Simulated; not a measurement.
ClO, charge +1, triplet, geometry from GFN2-xTB (a state made from the parent by changing its charge; the spin is typed, not shown lowest); MP2/6-31G** in the program.

Here is a job for the program.
Input:
```yaml
crystal:
  periodic: [false, false, false]
  atoms:
    - {symbol: Cl, position_ang: [-0.00000000, -0.00000000, -0.46314092]}
    - {symbol: O, position_ang: [0.00000000, 0.00000000, 0.98417445]}
basis:
  gaussian:
    orbitals: 6-31G__.json
total_charge: 1
magnetization: {spin_polarized: true, initial_magnetization: 2}
correlation: {method: mp2, electrons: outside_noble_gas}
accuracy: high
```
The basis file holds 6-31G** in the JSON format of the Basis Set Exchange.

It wrote (shortened):

```
Functional definition: HF
570 factors; integrals over basis functions are off by at most 3.2e-9 eV
mean field evaluation 1: about -14522.2673 eV, gradient 3.1e1 eV
mean field evaluation 2: about -14522.3287 eV, gradient 3.1e1 eV
mean field evaluation 4: about -14526.3830 eV, gradient 3.5e0 eV
mean field evaluation 8: about -14526.6752 eV, gradient 4.6e-1 eV
mean field evaluation 16: about -14526.6806 eV, gradient 1.1e-8 eV
mean field evaluation 32: about -14526.6012 eV, gradient 1.0e0 eV
mean field -14526.68055958 eV, -533.8456640268 hartree, gradient 1.6e-8 eV, S^2 2.038008; 7 other end points of the search recorded, 0 dependent functions left out
6 core orbitals not correlated
reference -14526.68055958 eV, -533.8456640268 hartree; 7, 5 occupied and 21, 23 virtual orbitals, 570 factors
second order -7.61321224 eV of doubles, -0.00000000 eV of singles
Total energy: -14534.29377182 eV, -534.1254444161 hartree
```
